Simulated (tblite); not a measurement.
Species: C2H9NSSi.
Z-matrix (Å and degrees, GFN2-xTB geometry), rows numbered from 1:
```
C 
N   1  1.4401
C   2  1.4434  1  112.65
Si  2  1.7061  1  119.64  3  -161.50
S   4  2.1493  2  105.83  1  -172.00
H   1  1.0933  2  109.84  3   -57.69
H   1  1.0960  2  111.51  3    62.23
H   1  1.0863  2  109.85  3  -177.47
H   3  1.0958  2  111.45  1   -60.61
H   3  1.0936  2  109.66  1    59.21
H   3  1.0865  2  109.98  1   178.58
H   4  1.4691  2  117.01  1    69.85
H   4  1.4604  2  108.33  1   -55.95
H   5  1.3219  4   95.21  2   165.73
```

Computed with GFN2-xTB (tblite): harmonic, unscaled wavenumbers at the GFN2-xTB geometry, gas phase. This tight-binding method is rough: wavenumbers can miss measured ones by several per cent, in bad cases by 10 to 20. Modes of hydrogen on silicon and sulfur can be 10 to 20 % off. One conformer, not necessarily the lowest.

Harmonic wavenumbers (cm⁻¹): 54.9, 128.8, 135.7, 150.9, 191.7, 262.3, 286.6, 383.8, 514.0, 523.3, 571.4, 690.6, 709.0, 764.3, 811.5, 1050.2, 1061.2, 1089.8, 1125.4, 1207.6, 1322.7, 1421.5, 1431.9, 1475.4, 1488.2, 1498.0, 1509.1, 2191.4, 2280.0, 2489.1, 2907.3, 2912.2, 2954.7, 2958.3, 3043.3, 3047.4.

A = 5900, B = 1841, C = 1470 MHz; mass 107.022 u (most abundant isotopes); point group C1, symmetry number 1.

Task: What is the zero-point energy?

Result: Half the sum of the wavenumbers: 23322 cm⁻¹ = 278.99 kJ/mol.

Task: Entropy at 298.15 K, 1 bar (ideal gas, RRHO, classical rotation)?

Result: Translation 167.14, rotation 114.64, vibration 94.94: S = 376.7 J/(mol K).

Task: And Cp and H(298.15 K) − H(0)?

Result: Cp = 129.78 J/(mol K), of which vibrations give 96.52 (their classical limit is 36 R = 299.3); H(298.15 K) − H(0) = 25.09 kJ/mol without the zero-point energy, 15.17 from vibrations.

Task: How do the functions run with temperature in this model?

Result: 
```
T (K)  S (J/(mol K))  Cp (J/(mol K))  H − H(0) (kJ/mol)  G − H(0) (kJ/mol)  ln q(vib)
  150          303.5            87.4               8.94             -36.59       2.19
  250          355.1           116.5              19.16             -69.61       4.30
  400          418.6           156.0              39.66            -127.77       7.35
  600          490.2           197.8              75.25            -218.85      11.18
  900          579.2           241.1             141.56            -379.71      16.43
```

q(vib) and H(0) count from the zero-point level.

Task: What must be added to the electronic energy to get the Gibbs energy at 298.15 K and 1 bar?

Result: ZPE + [H(298.15 K) − H(0)] − T·S = 278.99 + 25.09 − 112.32 = 191.76 kJ/mol.

Task: Blend soft modes into free rotors: weight 1/[1 + (100 cm⁻¹/ν̃)⁴] for the oscillator and the rest for a rotor with moment μB/(μ + B), μ = h/(8π²ν), B = 10⁻⁴⁴ kg m². What vibrational entropy results?

Result: 89.63 J/(mol K) in place of 94.94, which changes −T·S at 298.15 K by +1.59 kJ/mol.

Task: Which modes carry the vibrational entropy at 298.15 K?

Result: 54.9 cm⁻¹: 19.38; 128.8 cm⁻¹: 12.40; 135.7 cm⁻¹: 11.98; 150.9 cm⁻¹: 11.13; 191.7 cm⁻¹: 9.25; 262.3 cm⁻¹: 6.89 J/(mol K); the other 30 give 23.90 together.

Hindered rotation and anharmonicity are outside this model. Other conformers, if any are populated, would add a mixing term that is left out. The structure is chiral; the term R ln 2 for an equal mix with its mirror image is left out.

The GFN2-xTB harmonic vibrations run behind this (14 atoms in its input) took 1.1 s on one thread of Intel Xeon at 2.5 GHz. The host was shared with other jobs.
